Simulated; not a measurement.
**Molecular dynamics of AsH4NO**

input.yaml

```yaml
crystal:
  periodic: [false, false, false]
  atoms:
    - { symbol: "N", position_ang: [-0.774684, 0.656628, -0.629646] }
    - { symbol: As, position_ang: [-0.867736, -0.525012, 0.721209] }
    - { symbol: O, position_ang: [1.138617, -1.21365, 0.704502] }
    - { symbol: H, position_ang: [-1.210861, 0.469247, -1.52475] }
    - { symbol: H, position_ang: [-0.298102, 1.549174, -0.579119] }
    - { symbol: H, position_ang: [0.588746, -0.190503, 1.370466] }
    - { symbol: H, position_ang: [1.485222, -0.813782, -0.108361] }
basis:
  gaussian: { orbitals: def2-SVP }
hamiltonian:
  xc: pbe0
  dispersion: d4
md:
  timestep: 0.5
  n_steps: 200
  ensemble: nve
  temperature: 300.0
  initial_velocities: maxwell_boltzmann
  seed: 9812
```

Command:

```bash
$ dft run input.yaml --threads 1 --pin off --max-ram 2048MiB --backend cpu --events-out ev --progress --plain --runs-dir out
```

It starts at the highest image of a converged band. Of that band: The profile has 3 maxima (images 2, 5, 9) with wells between them (images 3, 7): this band takes more than one step, which may be the mechanism or a detour left from its start path. Neighbouring images differ by up to 1.3 eV, so the band resolves the path poorly. A vibrational analysis at the climbing image gives one clearly imaginary mode, 1389i cm⁻¹: a first-order saddle point.

Output, in part (step lines, the closing report, with atoms numbered from 0):

```
md step     0: t =     0.00 fs  T =   300.0 K  F+E_penalty+E_count = -64419.94947541 eV  E_kin = 0.193890 eV  conserved = -64419.75558541 eV  (27 SCF iters)
md step     1: t =     0.50 fs  T =   297.6 K  F+E_penalty+E_count = -64419.94783517 eV  E_kin = 0.192340 eV  conserved = -64419.75549485 eV  (28 SCF iters)
md step     2: t =     1.00 fs  T =   292.2 K  F+E_penalty+E_count = -64419.94415239 eV  E_kin = 0.188853 eV  conserved = -64419.75529936 eV  (29 SCF iters)
md step     3: t =     1.50 fs  T =   288.4 K  F+E_penalty+E_count = -64419.94145448 eV  E_kin = 0.186373 eV  conserved = -64419.75508186 eV  (28 SCF iters)
md step     4: t =     2.00 fs  T =   291.3 K  F+E_penalty+E_count = -64419.94317176 eV  E_kin = 0.188254 eV  conserved = -64419.75491733 eV  (28 SCF iters)
md step     5: t =     2.50 fs  T =   305.0 K  F+E_penalty+E_count = -64419.95194300 eV  E_kin = 0.197090 eV  conserved = -64419.75485258 eV  (29 SCF iters)
md step     6: t =     3.00 fs  T =   331.1 K  F+E_penalty+E_count = -64419.96886061 eV  E_kin = 0.213963 eV  conserved = -64419.75489787 eV  (28 SCF iters)
md step     7: t =     3.50 fs  T =   368.7 K  F+E_penalty+E_count = -64419.99330802 eV  E_kin = 0.238282 eV  conserved = -64419.75502584 eV  (32 SCF iters)
[... lines left out ...]
Total energy: -64420.99110507 eV, -2367.4277569951 hartree
Atom 0 at    -0.917151     0.735263    -0.728905 Å, force     0.194069    -0.523420     1.445215 eV/Å
Atom 1 at    -0.751401    -0.560043     0.730400 Å, force    -6.901913     1.501110    -1.815501 eV/Å
Atom 2 at     0.739740    -1.186982     0.676076 Å, force     6.630217    -2.061847    -0.534956 eV/Å
Atom 3 at    -0.469260     0.564211    -1.620896 Å, force    -0.031984    -0.653713    -0.308591 eV/Å
Atom 4 at    -0.379438     1.489390    -0.328027 Å, force     0.132563     0.721350    -0.171664 eV/Å
Atom 5 at    -0.349075     0.545362     1.568193 Å, force     0.010133     1.672947     1.423685 eV/Å
Atom 6 at     1.426634    -0.497033     0.686256 Å, force    -0.033086    -0.656428    -0.038187 eV/Å
Dipole moment:     0.497139     0.290681     0.032910 e Å
```

The steps, from the saved trajectory:

```csv
time (fs),T (K),potential energy less start (eV),conserved less start (meV/atom)
0.0,300,0.000,0.00
3.0,331,-0.019,0.10
6.0,651,-0.226,0.10
9.0,1359,-0.684,-0.03
12.0,2046,-1.129,-0.13
15.0,2126,-1.181,-0.11
18.0,1786,-0.961,-0.04
21.0,1576,-0.825,0.01
24.0,1567,-0.819,-0.08
27.0,1374,-0.694,-0.07
30.0,1390,-0.704,0.07
33.0,1925,-1.052,-0.25
36.0,1773,-0.953,-0.09
39.0,1577,-0.825,-0.01
42.0,1746,-0.935,-0.10
45.0,1918,-1.047,-0.14
48.0,1649,-0.873,-0.16
51.0,1709,-0.911,-0.09
54.0,2080,-1.152,-0.22
57.0,1604,-0.843,0.02
60.0,1501,-0.776,0.00
63.0,1650,-0.874,-0.20
66.0,1074,-0.500,0.05
69.0,803,-0.326,-0.08
72.0,709,-0.264,0.04
75.0,834,-0.345,0.07
78.0,1501,-0.777,-0.03
81.0,2209,-1.234,-0.10
84.0,2707,-1.556,-0.09
87.0,2792,-1.612,-0.22
90.0,2014,-1.108,-0.05
93.0,1269,-0.626,0.05
96.0,1146,-0.547,0.00
99.0,1636,-0.864,-0.03
```

All steps were run. The conserved energy stayed within 0.39 meV per atom of its start (net change -0.1 meV per atom), so the integration is sound. The system heated up, since it started high on the potential surface and ran downhill. A run of 0.1 ps of so small a system gives no equilibrium averages. The orbitals stay closed-shell, which can raise the energy where a bond breaks towards radicals; this wasn't checked here.

The step under study would form O3–H6 and break As2–H6. These pairs go: O3–H6 1.34 → 2.23 Å, As2–H6 1.63 → 1.44 Å. In the last frame they stand as before the step (other bonds may differ from the relaxed reactants and products). It ends as one piece, AsH4NO. Pairs count as bonded within 1.25 times the sum of covalent radii (0.12 Å more for H–H).

Last frame:

```xyz
7
Properties=species:S:1:pos:R:3
N -0.917 0.735 -0.729
As -0.751 -0.560 0.730
O 0.740 -1.187 0.676
H -0.469 0.564 -1.621
H -0.379 1.489 -0.328
H -0.349 0.545 1.568
H 1.427 -0.497 0.686
```

Run time: 4.1 min on 1 thread of AMD EPYC 9R45 96-Core Processor (Zen 5), with other jobs on the host, peak memory 0.26 GiB.
